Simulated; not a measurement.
Start from `B[SiH2]CBr` and change one atom or group to get `B[SiH2]CB[SiH3]`.

PBE0-D4/def2-TZVP geometries, multiplicity 1. Each molecule was computed in one conformer, which needn't be the lowest.

Scalar relativity is left out up to krypton.

```csv
property,`B[SiH2]CBr`
LUMO energy (PBE0/def2-TZVPP) / eV,-2.63
HOMO energy (B3LYP/def2-TZVPP) / eV,-7.37
HOMO energy (ωB97M-V/def2-TZVPP) / eV,-9.79
size of the dipole moment (ωB97M-V/def2-TZVPP) / D,2.04
HOMO energy (PBE0/def2-TZVPP) / eV,-7.60
size of the dipole moment (PBE/def2-TZVPP) / D,1.84
```

Problem. Give the same properties after the change, and the shifts. (Estimate.)

Solution. Computed: 
```
                                          property  `B[SiH2]CB[SiH3]`  shift
                LUMO energy (PBE0/def2-TZVPP) / eV              -1.95   0.68
               HOMO energy (B3LYP/def2-TZVPP) / eV              -7.50  -0.13
             HOMO energy (ωB97M-V/def2-TZVPP) / eV              -9.74   0.05
size of the dipole moment (ωB97M-V/def2-TZVPP) / D               1.51  -0.53
                HOMO energy (PBE0/def2-TZVPP) / eV              -7.66  -0.06
    size of the dipole moment (PBE/def2-TZVPP) / D               1.32  -0.52
```

With PBE0 the HOMO falls by 0.06 eV and the LUMO rises by 0.68 eV, so the gap widens by about 0.74 eV. PBE moves the HOMO by -0.19 eV and ωB97M-V by 0.05 eV. Dipoles are sizes alone; their direction can turn.

B3LYP here is the variant with VWN-RPA as its local correlation; programs differ in this.

Spin–orbit coupling is left out; it splits and shifts lone-pair levels of the heavy atoms by tenths of an eV.

Wall-clock times of runs on species here (10 to 15 atoms): PBE0-D4/def2-TZVPP single point (2 runs), 2.5 to 3.2 s each; wB97M-V/def2-TZVPP single point (2 runs), 9 to 12 s each; PBE0-D4/def2-TZVP relaxation (2 runs), 28 s each. They ran on 4 threads of Arm Neoverse V2 or Intel Xeon 6975P-C. The hosts were shared, and the program was a development build.
